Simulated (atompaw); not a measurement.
# Logarithmic derivatives: zirconium (Zr), PAW (atompaw)

- Element: zirconium (Zr)
- Generator: atompaw 4.2.0.5
- Type: PAW
- Functional: PBE
- Relativity: scalar-relativistic
- Frozen core: [Ar] 3d10 4s2
- Valence charge: 10
- Reference configuration: 4p6 4d2 5s0 5p0 (charge +2)
- Partial waves: 5s (bound, empty): rc 2.80 bohr; 5s channel at -0.65 Ry: rc 2.80 bohr; 4p (bound): rc 2.30 bohr; 5p (bound, empty): rc 2.80 bohr; 4d (bound): rc 1.75 bohr; 4d channel at 8.62 Ry: rc 1.75 bohr
- Local potential: troulliermartins scheme with l = 3 at 0 Ry, radius 2.15 bohr
- Core correction: smooth core density matched at 2.75 bohr
- Augmentation charge: besselshape compensation charge, radius 2.30 bohr; PAW radius 2.80 bohr; waves and projectors: custom rrkj vanderbiltortho

The phase is arctan(r·u′/u) with u = r·R(r), unwrapped; energies in Ry, scanned from -5 to 5 Ry. A pole is an energy at which the radial function vanishes at the test radius. The pseudo phase is shifted by a multiple of π to meet the all-electron one at the reference energy, and phase errors are pseudo minus all-electron; the curves can meet again beyond the range given. Levels narrower than the energy grid can be missing from the lists of poles.

```tsv
channel	radius (bohr)	reference energy (Ry)	poles, all-electron	poles, pseudo	unbroken range about the reference energy with phases within 0.05 rad	phase error 1 Ry above the reference energy (rad)
s	2.81	-1.18	1.23	1.14, 3.43	-4.8 to 1.9	-0.000
p	2.81	-0.86	-3.35, 2.35	-3.35, 1.33	below -0.3	-0.076
d	2.81	-1.27	-0.80, 4.39	-0.80, 4.42	below 1.4	+0.001
```

Note: ghost state, extra bound levels that the all-electron valence spectrum of the same l lacks: s at -115.2 eV. A true bound ghost makes a file unfit for plane-wave use.

Phases in the p channel:

```csv
E (Ry),all-electron,pseudo
-5.00,1.366,1.363
-4.76,1.355,1.351
-4.52,1.341,1.337
-4.28,1.321,1.316
-4.04,1.287,1.282
-3.80,1.208,1.202
-3.56,0.424,0.404
-3.32,-1.609,-1.611
-3.08,-1.725,-1.728
-2.84,-1.772,-1.775
-2.60,-1.805,-1.809
-2.36,-1.836,-1.840
-2.12,-1.869,-1.873
-1.88,-1.907,-1.911
-1.64,-1.955,-1.959
-1.40,-2.020,-2.023
-1.16,-2.113,-2.115
-0.92,-2.258,-2.258
-0.68,-2.504,-2.506
-0.44,-2.931,-2.950
-0.20,-3.502,-3.559
0.04,-3.952,-4.027
0.28,-4.215,-4.292
0.52,-4.368,-4.448
0.76,-4.466,-4.551
1.00,-4.533,-4.627
1.24,-4.582,-4.691
1.48,-4.620,-4.750
1.72,-4.651,-4.814
1.96,-4.677,-4.894
2.20,-4.700,-5.012
2.44,-4.720,-5.236
2.68,-4.739,-5.790
2.92,-4.757,-6.760
3.16,-4.775,-7.271
3.40,-4.793,-7.476
3.64,-4.813,-7.581
3.88,-4.833,-7.645
4.12,-4.857,-7.688
4.36,-4.884,-7.720
4.60,-4.918,-7.745
4.84,-4.960,-7.766
```

Timing: the atompaw run behind this took 2 s (wall time) on one thread (processor not recorded).
